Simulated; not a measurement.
Values are calculated unless marked as measured or tabulated.
Species: Mt I. Configuration: [Rn] 5f14 6d7 7s2 (a chosen configuration; the ground configuration is not known). Level of theory: Dirac Kohn-Sham, PBE, spin-unpolarised, spherical densities, point nucleus; open shells fill j = l - 1/2 first (a radial shooting solver on a logarithmic mesh with Libxc functionals). Some entries of the table are withheld. Estimate them.

| orbital | occ. | eigenvalue (hartree) | <r^2> (bohr^2) | r(max) (bohr) |
|---|---|---|---|---|
| 1s1/2 | 2 | -6575.759 | (1) | 0.005604 |
| 2s1/2 | 2 | -1318.381 | 0.002190 | 0.03629 |
| 2p1/2 | 2 | (2) | 0.001438 | 0.02420 |
| 2p3/2 | 4 | (3) | 0.002592 | 0.03572 |
| 3s1/2 | 2 | -350.0306 | 0.01444 | 0.1042 |
| 3p1/2 | 2 | -331.1609 | 0.01274 | 0.09537 |
| 3p3/2 | 4 | -248.6694 | 0.01874 | 0.1178 |
| 3d3/2 | 4 | -221.8198 | 0.01375 | 0.08924 |
| 3d5/2 | 6 | -207.3196 | 0.01528 | 0.09477 |
| 4s1/2 | 2 | -98.16596 | 0.06519 | 0.2310 |
| 4p1/2 | 2 | -89.36298 | 0.06379 | 0.2260 |
| 4p3/2 | 4 | -66.12659 | 0.08825 | 0.2673 |
| 4d3/2 | 4 | -53.18281 | (4) | 0.2534 |
| 4d5/2 | 6 | -49.34345 | (5) | 0.2641 |
| 4f5/2 | 6 | (6) | 0.07907 | (7) |
| 4f7/2 | 8 | (8) | 0.08219 | (9) |
| 5s1/2 | 2 | -24.55840 | 0.2556 | 0.4625 |
| 5p1/2 | 2 | -20.76619 | 0.2680 | 0.4690 |
| 5p3/2 | 4 | -14.27816 | 0.3689 | 0.5477 |
| 5d3/2 | 4 | -8.96852 | 0.4234 | 0.5691 |
| 5d5/2 | 6 | -8.04157 | 0.4605 | 0.5918 |
| 6s1/2 | 2 | -4.10188 | 1.113 | 0.9315 |
| 6p1/2 | 2 | -2.82201 | 1.310 | 0.9878 |
| 5f5/2 | 6 | (10) | 0.6922 | 0.6494 |
| 5f7/2 | 8 | (11) | 0.7289 | 0.6627 |
| 6p3/2 | 4 | -1.58939 | 1.991 | 1.190 |
| 7s1/2 | 2 | -0.29738 | 8.255 | 2.275 |
| 6d3/2 | 4 | -0.25709 | 4.269 | 1.489 |
| 6d5/2 | 3 | -0.17745 | 5.238 | 1.591 |

Answer. 
(1) 1s1/2 <r^2> (bohr^2): 0.0001531
(2) 2p1/2 eigenvalue (hartree): -1275.809
(3) 2p3/2 eigenvalue (hartree): -932.6642
(4) 4d3/2 <r^2> (bohr^2): 0.08423
(5) 4d5/2 <r^2> (bohr^2): 0.09126
(6) 4f5/2 eigenvalue (hartree): -32.32617
(7) 4f5/2 r(max) (bohr): 0.2169
(8) 4f7/2 eigenvalue (hartree): -31.21014
(9) 4f7/2 r(max) (bohr): 0.2214
(10) 5f5/2 eigenvalue (hartree): -1.88677
(11) 5f7/2 eigenvalue (hartree): -1.70652

The run behind this took 0.25 s of wall time on one thread (processor not recorded).
